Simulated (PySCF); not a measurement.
Mapped SMILES: `[CH2:1]=[CH:2][GeH2:3][PH2:4]` (H(Xn): hydrogen on atom n). Ha(C1) is cis to Ge3; Hb(C1) is trans to Ge3.

Geometry: PBE0-D3(BJ)/def2-SVP; GIAO shifts from PySCF 2.14.0 with density-fitted response routines, gas phase, non-relativistic, averaged over equivalent atoms.

At PBE0/pcSseg-1 (134 basis functions, 25 s wall time on 1 thread of an x86-64 server CPU, shared host):
```csv
atoms,δ (ppm)
C2,145.9
C1,141.4
Ge3,-146.3
P4,-272.2
H(C2),6.46
Hb(C1),6.26
Ha(C1),6.10
H(Ge3),4.40
H(P4),1.70
```

Scale: $^{13}$C (σref 184.41) and $^{1}$H (σref 31.27) vs TMS; $^{73}$Ge (σref 1330.28) vs GeMe4; $^{31}$P (σref 310.13) against H3PO4 (reference shieldings calculated alike).

What do these become at KT2/pcSseg-2?

Results:


```tsv
atoms	δ at KT2/pcSseg-2	change
C2	142.4	-3.5
C1	132.4	-9.0
Ge3	-151.6	-5.3
P4	-261.8	+10.4
H(C2)	6.49	+0.03
Hb(C1)	6.08	-0.18
Ha(C1)	5.92	-0.18
H(Ge3)	4.53	+0.13
H(P4)	1.71	+0.01
```

References, each an isolated molecule treated in the same way: $^{13}$C (182.28 ppm), $^{1}$H (31.18 ppm) vs TMS; $^{73}$Ge (1331.31 ppm) vs GeMe4; $^{31}$P (313.10 ppm) vs H3PO4.

The largest change is at P4 (phosphorus bonded to Ge, 2 H). Cost: 276 basis functions, 74 s wall time on 1 thread of an x86-64 server CPU, shared host.

Relativistic effects, spin–orbit coupling among them, are left out; they matter for Ge and for the light atoms bonded to it. Experimental scales use liquid or dissolved standards, which lie at an offset from isolated H3PO4.
